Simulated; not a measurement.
input.yaml

```yaml
crystal:
  periodic: [false, false, false]
  atoms:
    - { symbol: Ge, position_ang: [0.0, 0.0, 0.0] }
    - { symbol: O, position_ang: [0.0, 0.0, 2.12] }
    - { symbol: H, position_ang: [-0.9095, -0.2814, 2.4571] }
    - { symbol: F, position_ang: [1.5842, 0.0, -0.5594] }
    - { symbol: F, position_ang: [-0.7913, 1.3709, -0.5594] }
    - { symbol: F, position_ang: [-0.7913, -1.3709, -0.5594] }
    - { symbol: "N", position_ang: [1.1535, -1.7516, 0.6969] }
    - { symbol: H, position_ang: [0.7143, -2.7162, 0.68] }
    - { symbol: H, position_ang: [2.1458, -1.6271, 1.048] }
    - { symbol: H, position_ang: [0.7071, -1.0738, 1.7912] }
basis:
  gaussian: { orbitals: def2-SVP }
hamiltonian:
  xc: pbe0
  dispersion: d4
relax:
  f_tol: 0.15
  max_steps: 25
  restrain:
    - { distance: [0, 6], at: 3.11, k: 30.0 }
    - { distance: [9, 1], at: 2.21, k: 30.0 }
    - { distance: [0, 1], at: 1.77, k: 30.0 }
    - { distance: [9, 6], at: 1.06, k: 30.0 }
```

Command:

```bash
$ dft run input.yaml --threads 4 --pin off --max-ram 5120MiB --backend cpu --events-out ev --progress --plain --runs-dir out
```

Hardware: 4 threads of Arm Neoverse V1, on a shared host.

Problem. Roughly how long does this run take, and how much memory?

Solution. 43 s, with a peak of 0.33 GiB, for 15 ionic steps.
